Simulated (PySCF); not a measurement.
## A survey of $^{17}$O NMR shifts

Calculated, not measured (PySCF 2.14): shielding tensors at PBE0/pcSseg-1 (GIAO), GFN2-xTB structure. No relativistic terms, no solvent, one computed conformer, rapidly exchanging positions averaged.

Shieldings were converted by a linear fit to measured shifts: $^{17}$O (scatter 10.7 ppm rms, 12.2 ppm with the 3 outliers that the fit left out vs liquid water, solution or neat liquid). A few per cent of atoms miss by over 2 rms, more outside the fitted compound classes.

Give the $^{17}$O shifts of `FC(F)[SiH2]O[SiH2]O[SiH3]`, `COCC(F)(F)C(F)(F)F`, `O=Cc1ccncp1`, `CCn1nncc1C=O`, `O=CC([SiH3])([SiH3])[SiH2]C[SiH3]`, `O=Cc1ccpcn1`, `O[Si@@]1(O[SiH3])CSCCS1`, `Cc1nnc(C=O)n1C`, `O=Cc1ncccp1`.

Answers


| compound | environment | δ (ppm) |
| --- | --- | --- |
| [F:1][CH:2]([F:3])[SiH2:4][O:5][SiH2:6][O:7][SiH3:8] | O5: oxygen bonded to 2 Si | 9.2 |
| [F:1][CH:2]([F:3])[SiH2:4][O:5][SiH2:6][O:7][SiH3:8] | O7: oxygen bonded to 2 Si | -2.2 |
| COCC(F)(F)C(F)(F)F | ether oxygen | -33.4 |
| O=Cc1ccncp1 | aldehyde oxygen | 579.4 |
| CCn1nncc1C=O | aldehyde oxygen | 551.7 |
| O=CC([SiH3])([SiH3])[SiH2]C[SiH3] | aldehyde oxygen | 580.1 |
| O=Cc1ccpcn1 | aldehyde oxygen | 592.4 |
| [OH:1][Si@@:2]1([O:3][SiH3:4])[CH2:5][S:6][CH2:7][CH2:8][S:9]1 | O3: oxygen bonded to 2 Si | 18.2 |
| [OH:1][Si@@:2]1([O:3][SiH3:4])[CH2:5][S:6][CH2:7][CH2:8][S:9]1 | O1: oxygen bonded to Si, H | 17.9 |
| Cc1nnc(C=O)n1C | aldehyde oxygen | 553.7 |
| O=Cc1ncccp1 | aldehyde oxygen | 571.7 |

Time and hardware: 9 timed runs behind this (PBE0/pcSseg-1 NMR shielding; inputs of 12 to 22 atoms) took 20 to 99 s of wall time each (median 38 s), on one thread of various AMD EPYC and Arm Neoverse processors (where recorded). Some hosts were shared with other jobs.
